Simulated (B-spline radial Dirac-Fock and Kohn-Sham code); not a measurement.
These are calculated numbers from an atomic code on a B-spline grid; the model is Dirac-Fock energy differences between relaxed states, corrected for Breit and QED terms. No correlation.

Question: Identify the element and charge state from the binding energies below (tabulated ground configuration; the least bound level is included).

```tsv
level	binding energy (eV)
1s	102735.1
2s	24081.5
2p1/2	23454.9
2p3/2	20804.3
3s	9833.4
```

Answer: At⁷³⁺: Z = 85 with 12 electrons, [Ne] 3s2. The hydrogen-like estimate √(E/Ry) = 86.9 for the K level lies 1.9 above Z (screening lowers it, relativity raises it); the outermost level, at 9833.4 eV, fixes the charge.

Question: An atom or ion in its tabulated ground configuration has these computed binding energies (the last is its least bound level). Which is it?

```
level  binding energy (eV)
   L1              36527.9
   L3              27624.4
   M1              12333.0
   M3               9928.1
   N1               5653.9
   N2               5434.7
 N4,5               4407.2
```

Answer: Sg⁶³⁺: Z = 106 with 43 electrons, [Kr] 4d7.

Question: Identify the element and charge state from the binding energies below (tabulated ground configuration; the least bound level is included).

```
level  binding energy (eV)
   2s              44395.7
2p1/2              43411.3
2p3/2              34104.8
   3s              17238.2
3p1/2              16830.5
3p3/2              14327.4
   3d              13620.7
```

Answer: Mt⁹⁰⁺: Z = 109 with 19 electrons, [Ar] 3d1.

Question: An atom or ion in its tabulated ground configuration has these computed binding energies (the last is its least bound level). Which is it?

```tsv
level	binding energy (eV)
K	83020.3
L2	16021.0
M1	5615.0
M2	5342.8
M4	4485.6
M5	4396.0
N2,3	2427.7
```

Answer: Au⁴⁵⁺: Z = 79 with 34 electrons, [Ar] 3d10 4s2 4p4. The hydrogen-like estimate √(E/Ry) = 78.1 for the K level lies 0.9 below Z (screening lowers it, relativity raises it); the outermost level, at 2427.7 eV, fixes the charge.
